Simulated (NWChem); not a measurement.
```csv
,SMILES,formula,geometry optimised at
A,[SiH3][Si@@]1(O)OC[SiH2]1,CH8O2Si3,B3LYP/6-31G* (spherical d)
B,OB(O)[SeH],BH3SeO2,PBE0/def2-SVP
C,[Cl][MoH5],MoH5Cl,PBE0/def2-SVP
D,C(=C)C(F)F,C3H4F2,PBE-D3(BJ)/def2-SVP
```

Problem. Rank by vertical ionisation energy (ΔSCF), lowest first, as NWChem gives it at PBE/def2-SVP; def2 core potentials past Kr. Flexible species stand in one conformer each, which need not be the lowest.

Solution. A (8.52 eV), B (9.22 eV), C (9.88 eV), D (10.59 eV)
